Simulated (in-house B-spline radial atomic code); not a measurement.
Ionising Cm VII (Cm6+) with different functionals

Computed with a B-spline radial code for spherical atoms: scalar-relativistic (spin-free X2C) Hamiltonian, Fermi nucleus of rms radius 5.81532 fm, spin-polarised at highest spin, spherical fractional occupations for the functionals, and exact exchange of hybrids averaged over the configuration. The ionisation energy is the difference of two self-consistent energies, [Rn] 5f4 → [Xe] 4f14 5d10 5f5 6s2 6p4, without Breit or QED terms; ε is the level of the shell that loses the electron (its least bound occupied spin orbital). The two configurations differ by more than the removed electron. There is no spin-orbit coupling in this Hamiltonian.

```
   method                    rung  ΔSCF (eV)  -ε(6p) (eV)
     PBE0           global hybrid     107.50        94.27
    B3LYP           global hybrid     107.95        93.88
    TPSSh           global hybrid     107.38        93.16
BHandHLYP           global hybrid     107.94        96.03
  r2SCAN0           global hybrid     107.74        94.69
    B97-1           global hybrid     107.61        93.93
    HSE06  range-separated hybrid     107.40        93.76
    wB97X  range-separated hybrid     107.30        96.60
CAM-B3LYP  range-separated hybrid     107.99        95.74
  LC-wPBE  range-separated hybrid     107.41        97.16
```

Problem. Among the functionals, which spreads more, the ΔSCF values or the orbital energies?

Solution. The orbital energies: ΔSCF values span about 0.69 eV and the orbital energies 4.00 eV; here energy differences depend much less on the functional than eigenvalues do.

Problem. How do they compare with the NIST value?

Solution. NIST lists 97 eV ± 5 (tabulated theory, ground level to ground level). Errors run from +10.30 to +10.99 eV. The correlated functionals all miss on the same side by more than they spread, so the cause is common to them (spin-orbit coupling, Breit-QED terms, multiplet and fine-structure energies, or a listed next ion that isn't the cheapest removal here) and closeness doesn't rank the functionals.

Run times: 10 timed runs behind this took 0.81 to 3.4 s of wall time each (median 1.1 s), on one thread (processor not recorded).
